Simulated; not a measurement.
Values are calculated unless marked as measured or tabulated.
Excited configurations of the protactinium ion Pa77+: one electron is placed in a higher orbital outside [Ne] 3s2 3p1. The ground configuration is [Ne] 3s2 3p2. Code: a radial shooting solver on a logarithmic mesh with Libxc functionals. Model: Dirac Kohn-Sham, PBEsol, spin-unpolarised, spherical densities, point nucleus; open shells fill j = l - 1/2 first. Excitation = E - E(ground); binding = E(ion) - E, where the ion is the core of charge +78; n* = 78/sqrt(2 binding) in atomic units. These energies are relativistic, and a one-electron ion of charge +78 with no core already has n* below n in this formula (Dirac formula, point nucleus: 3d3/2 2.959, 5s1/2 4.847, 5p1/2 4.847, 6p1/2 5.843, 6d3/2 5.938, 6f5/2 5.966, 7s1/2 6.840, 7p1/2 6.840, 7f5/2 6.963). The quantum defect is therefore taken as that value minus n*, so that it holds no relativistic shift of the bare ion.

| outer orbital | excitation (eV) | binding (eV) | n* | quantum defect |
|---|---|---|---|---|
| 3d3/2 | 1300.4 | 9837.7 | 2.901 | 0.058 |
| 5s1/2 | 7362.3 | 3775.8 | 4.682 | 0.165 |
| 5p1/2 | 7412.3 | 3725.8 | 4.714 | 0.134 |
| 6p1/2 | 8598.1 | 2540.0 | 5.709 | 0.134 |
| 6d3/2 | 8744.5 | 2393.5 | 5.881 | 0.057 |
| 6f5/2 | 8793.1 | 2344.9 | 5.941 | 0.024 |
| 7s1/2 | 9279.1 | 1859.0 | 6.673 | 0.167 |
| 7p1/2 | 9296.5 | 1841.5 | 6.705 | 0.135 |
| 7f5/2 | 9417.4 | 1720.7 | 6.936 | 0.027 |

The Delta-SCF ionisation energy is 11138.1 eV (NIST Atomic Spectra Database: 11100 eV, theoretical). Self-interaction in the functional shifts the binding energies and quantum defects, so they are the method's values and not measured ones. Spin polarisation and multiplet splitting are left out, so open shells lie too high by an amount that depends on their filling.

Beside tabulated values, note that spin-unpolarised runs miss the spin-polarisation part of the exchange energy of open shells.

Timing: 11 timed runs behind this took 0.08 to 0.09 s of wall time each (median 0.09 s), on one thread of Arm Neoverse N1. The hosts were shared, so the times are rough.
